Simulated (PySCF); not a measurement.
Level of theory: r2SCAN-D4/def2-TZVP (PySCF). Gas-phase values, no solvent. 

Reference species (SMILES): `[C](=C\C#N)/[H]` (neutral, multiplicity 2).

dipole moment: 4.28 D

Changed species: `C=[C]C#N` (H atom removed from C2; the reference has H atom removed from C1).

Problem. What does the change do to the dipole moment?

Solution. the dipole moment falls by 0.32 D, to 3.96 D.
